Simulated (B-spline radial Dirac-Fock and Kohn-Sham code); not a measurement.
**Auger decay of the 3d3/2 hole in Bk⁴⁺**

System: Bk⁴⁺, [Rn] 5f7.

The run's input, task.json:

```json
{"items": [{
  "Z": 97,
  "q": 4,
  "cfg": [[1, 0, 2], [2, 0, 2], [2, 1, 6], [3, 0, 2], [3, 1, 6], [3, 2, 10], [4, 0, 2], [4, 1, 6], [4, 2, 10], [4, 3, 14], [5, 0, 2], [5, 1, 6], [5, 2, 10], [5, 3, 7], [6, 0, 2], [6, 1, 6]],
  "A": 247,
  "rrms": 5.8153,
  "do": ["binding", "quiet", "decay"],
  "holes": ["K", "L1", "L2", "L3", "M1", "M2", "M3", "M4", "M5", "N1", "N2", "N3", "N4", "N5", "N6", "N7"]
}]}
```

Command: `python xray_run.py task.json out`

These are calculated numbers from a radial finite-basis atomic code; the model is independent-particle radiative and Coulomb Auger rates from relativistic LDA hole-state orbitals, with Dirac-Fock energies. Kinetic energies are configuration averages from the vacuum level; the two-hole energies are estimated from single-hole states.

```tsv
transition	kinetic energy (eV)	width (meV)	share (%)
M4-M5O4	12.48	202	4.9
M4-M5O6	151.7	116	2.8
M4-N1N4	1543.8	113	2.7
M4-N2N4	1735.1	102	2.5
M4-N1N6	1988.5	71.4	1.7
M4-N3N4	2045.5	191	4.6
M4-N2N6	2176.7	57.6	1.4
M4-N4N4	2340.1	180	4.4
M4-N4N5	2396.5	350	8.5
M4-N4N6	2789.3	226	5.5
M4-N4N7	2800.6	264	6.4
M4-N5N6	2842.9	273	6.6
M4-N4O4	3184.1	62.0	1.5
M4-N4O5	3195.8	70.8	1.7
M4-N6N6	3232.4	271	6.6
M4-N6N7	3246.3	773	18.7
```

The listed channels hold 80 % of the non-radiative rate. Summed by principal shells, of 4.13 eV in all: MNN 73.0 %, MNO 16.2 %, MMO 8.7 %, MOO 1.0 %, MNP 0.7 %, MMP 0.3 %.
